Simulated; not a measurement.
Species: neutral rhenium. Configuration: [Xe] 4f14 5d4.5 6s2 6p0.5 (fractional occupations, a model configuration).

Method: Dirac Kohn-Sham, PBE, spin-unpolarised, spherical densities, point nucleus; open shells are shared between the two j in proportion to 2j + 1; computed with a radial shooting solver on a logarithmic mesh with Libxc functionals.

Energy parts (hartree):
| part | energy |
|---|---|
| total | -16717.6950 |
| kinetic | 18910.6755 |
| electron-nucleus | -41823.6257 |
| Hartree | 6528.0699 |
| exchange-correlation | -332.8147 |

Orbitals (lengths in bohr, moments of r in powers of bohr; r(max) is where P^2 peaks; r(90%) holds 90 % of the orbital's charge):
orbital,occ.,eigenvalue (hartree),<1/r>,r(max),<r^4>,r(90%)
1s1/2,2,-2629.977,88.81,0.01123,5.455e-07,0.0329
2s1/2,2,-455.7201,21.65,0.06471,0.00008120,0.118
2p1/2,2,-436.0027,21.60,0.04802,0.00004880,0.104
2p3/2,4,-383.0890,18.04,0.05496,0.00007195,0.115
3s1/2,2,-105.5587,7.946,0.1822,0.002990,0.290
3p1/2,2,-96.77118,7.858,0.1705,0.002634,0.281
3p3/2,4,-85.27985,6.936,0.1847,0.003510,0.302
3d3/2,4,-70.54825,6.830,0.1445,0.002372,0.275
3d5/2,6,-68.05431,6.614,0.1485,0.002588,0.281
4s1/2,2,-22.08943,3.343,0.4130,0.06974,0.633
4p1/2,2,-18.42514,3.232,0.4125,0.07591,0.647
4p3/2,4,-15.74455,2.911,0.4423,0.1011,0.695
4d3/2,4,-9.73600,2.698,0.4382,0.1282,0.739
4d5/2,6,-9.24082,2.622,0.4476,0.1403,0.756
5s1/2,2,-3.20186,1.307,0.9382,2.131,1.49
5p1/2,2,-2.09345,1.178,1.003,3.253,1.65
5p3/2,4,-1.68796,1.065,1.085,4.628,1.80
4f5/2,6,-1.67964,2.180,0.4144,0.3872,0.947
4f7/2,8,-1.58733,2.149,0.4193,0.4150,0.962
5d3/2,1.8,-0.27542,0.7234,1.383,32.17,2.89
6s1/2,2,-0.25294,0.4263,2.518,167.0,4.43
5d5/2,2.7,-0.24120,0.6937,1.427,39.08,3.03
6p1/2,0.166667,-0.08595,0.3106,3.215,711.1,6.35
6p3/2,0.333333,-0.06364,0.2729,3.598,1202,7.25

The highest occupied level is 6p3/2 at -1.732 eV. The density falls to 0.001 e/bohr^3 at r = 4.82 bohr. Summed over all electrons, <r^2> = 74.95 bohr^2, which gives a Langevin (diamagnetic) susceptibility term of -59.4 x 10^-6 cm^3/mol.

The run behind this took 0.27 s on one thread of Arm Neoverse N1. The host was shared, so the time is rough.
